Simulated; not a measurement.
Relaxation of Hf(C5H4NMe2)Cl3 (C7H10Cl3HfN) (charge 0, singlet) with RKS PBE-D4/def2-SVP.

Positions (Å) and forces (eV/Å) at steps 15, 16, 18, 19, 21 of 21:

```xyz
22
step=15 energy=-47750.5907 eV
Hf   -0.915   -0.936   -1.604   -0.029   -0.033   -0.092
C     0.088   -0.118    0.612    0.004    0.023   -0.009
N     0.767    1.075    0.680    0.033    0.018   -0.008
C     2.144    1.139    0.219    0.056   -0.019   -0.010
C     0.021    2.314    0.816   -0.004   -0.013    0.007
C     0.643   -1.403    0.273    0.007    0.001    0.006
C    -0.405   -2.380    0.344    0.004   -0.003   -0.003
C    -1.616   -1.709    0.647   -0.003   -0.005   -0.011
C    -1.333   -0.309    0.764    0.003    0.017    0.011
H     2.594    2.094    0.556   -0.021   -0.069   -0.027
H     2.237    1.073   -0.893   -0.015    0.002    0.096
H     2.740    0.311    0.661   -0.042    0.072   -0.031
H     0.712    3.122    1.122   -0.005   -0.005   -0.007
H    -0.492    2.619   -0.126   -0.003   -0.005   -0.001
H    -0.749    2.214    1.609    0.007    0.006   -0.005
H     1.693   -1.616    0.050    0.004    0.002   -0.001
H    -0.289   -3.454    0.154   -0.003    0.001    0.001
H    -2.607   -2.169    0.733   -0.005   -0.002    0.002
H    -2.069    0.471    0.982    0.002    0.002    0.003
Cl    1.083   -0.797   -2.906   -0.044    0.002    0.039
Cl   -2.016    1.123   -2.111    0.016   -0.049    0.024
Cl   -2.229   -2.663   -2.583    0.037    0.056    0.018
22
step=16 energy=-47750.5862 eV rejected
Hf   -0.912   -0.945   -1.613   -0.084    0.083    0.028
C     0.097   -0.118    0.604   -0.050   -0.026    0.083
N     0.776    1.074    0.685    0.006   -0.013   -0.022
C     2.155    1.137    0.236   -0.007    0.028   -0.017
C     0.017    2.308    0.810    0.026   -0.019   -0.014
C     0.640   -1.410    0.264   -0.001    0.051   -0.085
C    -0.418   -2.376    0.339   -0.004   -0.052   -0.038
C    -1.623   -1.695    0.643    0.035    0.067    0.056
C    -1.324   -0.297    0.765    0.000   -0.057    0.055
H     2.589    2.109    0.536    0.003    0.005   -0.005
H     2.255    1.029   -0.869    0.013   -0.001    0.000
H     2.760    0.341    0.715   -0.006   -0.042    0.011
H     0.704    3.129    1.089    0.001    0.001   -0.012
H    -0.514    2.585   -0.130   -0.001    0.009    0.018
H    -0.738    2.216    1.618    0.012    0.006   -0.006
H     1.678   -1.629   -0.006    0.029    0.008    0.093
H    -0.319   -3.452    0.150    0.025   -0.006   -0.010
H    -2.618   -2.145    0.742    0.008   -0.004   -0.007
H    -2.042    0.485    1.030   -0.018   -0.012   -0.094
Cl    1.087   -0.759   -2.897    0.009    0.003   -0.016
Cl   -2.057    1.091   -2.100    0.005   -0.008   -0.008
Cl   -2.192   -2.678   -2.610   -0.005   -0.021   -0.009
22
step=18 energy=-47750.5917 eV rejected
Hf   -0.924   -0.925   -1.608   -0.004   -0.035   -0.004
C     0.085   -0.114    0.615    0.088    0.074   -0.038
N     0.772    1.073    0.682   -0.056   -0.006    0.008
C     2.154    1.117    0.239    0.016   -0.022   -0.010
C     0.023    2.308    0.805   -0.044    0.081    0.041
C     0.641   -1.393    0.266    0.037   -0.079   -0.004
C    -0.403   -2.373    0.335   -0.032    0.038    0.004
C    -1.615   -1.702    0.643   -0.004   -0.084   -0.021
C    -1.334   -0.302    0.766   -0.001    0.037    0.022
H     2.598    2.090    0.520   -0.011    0.009    0.006
H     2.257    0.982   -0.862    0.021    0.003   -0.012
H     2.744    0.322    0.739    0.025   -0.003    0.002
H     0.716    3.134    1.049    0.009    0.010    0.001
H    -0.537    2.573   -0.122    0.003   -0.001   -0.010
H    -0.709    2.229    1.635   -0.009    0.026    0.002
H     1.694   -1.590    0.040   -0.015   -0.048   -0.001
H    -0.285   -3.447    0.140   -0.016    0.001    0.005
H    -2.606   -2.163    0.734    0.000   -0.006   -0.008
H    -2.068    0.478    0.990   -0.003   -0.016    0.006
Cl    1.069   -0.739   -2.906   -0.007    0.006    0.008
Cl   -2.072    1.107   -2.096   -0.004    0.002    0.003
Cl   -2.198   -2.666   -2.605    0.005    0.013    0.002
22
step=19 energy=-47750.5934 eV
Hf   -0.925   -0.934   -1.608    0.001    0.001   -0.001
C     0.090   -0.116    0.609   -0.007   -0.012    0.006
N     0.770    1.075    0.676    0.018    0.005    0.009
C     2.154    1.127    0.235   -0.004    0.002   -0.003
C     0.023    2.314    0.806   -0.001    0.005   -0.004
C     0.642   -1.402    0.267    0.003   -0.004   -0.005
C    -0.407   -2.377    0.338    0.001    0.003    0.000
C    -1.616   -1.705    0.644   -0.001   -0.002    0.001
C    -1.330   -0.305    0.766   -0.003    0.004   -0.003
H     2.596    2.093    0.544   -0.001    0.001   -0.002
H     2.261    1.023   -0.870    0.003   -0.004    0.006
H     2.745    0.320    0.714   -0.005   -0.002    0.000
H     0.719    3.130    1.075   -0.001    0.005   -0.004
H    -0.516    2.596   -0.128   -0.001   -0.002    0.004
H    -0.725    2.230    1.621    0.001   -0.001    0.000
H     1.692   -1.614    0.042    0.002   -0.002   -0.004
H    -0.293   -3.452    0.146    0.000    0.002    0.003
H    -2.608   -2.164    0.734   -0.001    0.001    0.000
H    -2.064    0.476    0.990   -0.002    0.000   -0.001
Cl    1.069   -0.746   -2.902   -0.001    0.004    0.001
Cl   -2.072    1.100   -2.095   -0.001   -0.001    0.002
Cl   -2.203   -2.671   -2.604    0.000   -0.002   -0.002
22
step=21 energy=-47750.5937 eV
Hf   -0.932   -0.924   -1.608   -0.013   -0.016   -0.023
C     0.091   -0.115    0.608   -0.001   -0.010    0.000
N     0.773    1.075    0.672    0.007   -0.001   -0.007
C     2.163    1.115    0.249    0.009    0.000    0.003
C     0.026    2.313    0.798   -0.011    0.018    0.005
C     0.640   -1.401    0.261    0.005    0.002    0.010
C    -0.411   -2.375    0.333   -0.005    0.004    0.004
C    -1.618   -1.700    0.644    0.002   -0.006   -0.009
C    -1.329   -0.301    0.768    0.000    0.007    0.003
H     2.598    2.094    0.525   -0.002   -0.010   -0.003
H     2.284    0.969   -0.850    0.000    0.003    0.012
H     2.750    0.328    0.766   -0.005    0.010   -0.008
H     0.727    3.139    1.025   -0.010   -0.011   -0.005
H    -0.544    2.572   -0.125    0.005   -0.003    0.009
H    -0.696    2.247    1.638    0.007    0.003   -0.008
H     1.689   -1.614    0.032   -0.004   -0.003    0.000
H    -0.299   -3.449    0.141    0.000    0.000   -0.002
H    -2.611   -2.158    0.736    0.000    0.000   -0.001
H    -2.061    0.480    0.996   -0.001   -0.001    0.000
Cl    1.062   -0.694   -2.897   -0.009    0.010    0.000
Cl   -2.135    1.079   -2.086    0.017    0.001    0.007
Cl   -2.168   -2.679   -2.626    0.007    0.003    0.014
```

In the def2 sets Hf takes a core potential; there is no spin–orbit coupling.

Cost: the PBE-D4/def2-SVP relaxation behind this (22 atoms in its input) took 4.5 min on one NVIDIA H100 GPU, with 2 threads of AMD EPYC 7R13. Command: `dft run in.yaml --threads 2 --pin off --events-out ev --progress --plain --max-ram 32768MiB --backend cuda --devices 0, --max-vram 18GiB`. The host and GPU were shared, and the program was a development build.
